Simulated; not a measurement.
Polarisabilities and homonuclear dispersion coefficients (atomic units). Method: scalar-relativistic Kohn-Sham, LDA (Slater exchange, Perdew-Wang correlation), spin-unpolarised, spherical densities, finite nucleus; Fermi nuclear charge, rms radius of each element as measured or else 0.836 A^(1/3) + 0.57 fm; computed with a radial shooting solver on a logarithmic mesh with Libxc functionals. Response by self-consistent Sternheimer equations with the Hartree and adiabatic LDA kernel, the relativistic mass of each level held fixed and spin-orbit coupling left out. For heavy and open-shell atoms this level of theory can miss by tens of per cent. "Uncoupled" leaves out the induced potential. Quadrupole and octupole values are given only where no p, d or f shell is open.

| species | configuration | alpha1 (bohr^3) | alpha1, uncoupled | alpha2 (bohr^5) | alpha3 (bohr^7) | C6 | C8 | recommended alpha1 |
|---|---|---|---|---|---|---|---|---|
| Sm3+ | [Xe] 4f5 | 6.454 | 12.19 | - | - | 36.85 | - | - |
| Ba+ | [Xe] 6s1 | 106.6 | 150.2 | 4603 | 33370 | 1100 | 110900 | - |
| Au | [Xe] 4f14 5d10 6s1 | 34.13 | 64.70 | 348.7 | 4659 | 316.8 | 12550 | 36 +/- 3 |
| Fm2+ | [Rn] 5f12 | 9.843 | 24.30 | - | - | 70.54 | - | - |
| Ce3+ | [Xe] 4f1 | 7.620 | 13.47 | - | - | 46.78 | - | - |

Recommended values: Schwerdtfeger and Nagle, table of static dipole polarisabilities (2023 update), measured or computed.

Beside tabulated values, note that spin-unpolarised runs miss the spin-polarisation part of the exchange energy of open shells.

Time and hardware: 5 timed runs behind this took 0.99 to 5.2 s of wall time each (median 1.4 s), on one thread (processor not recorded).
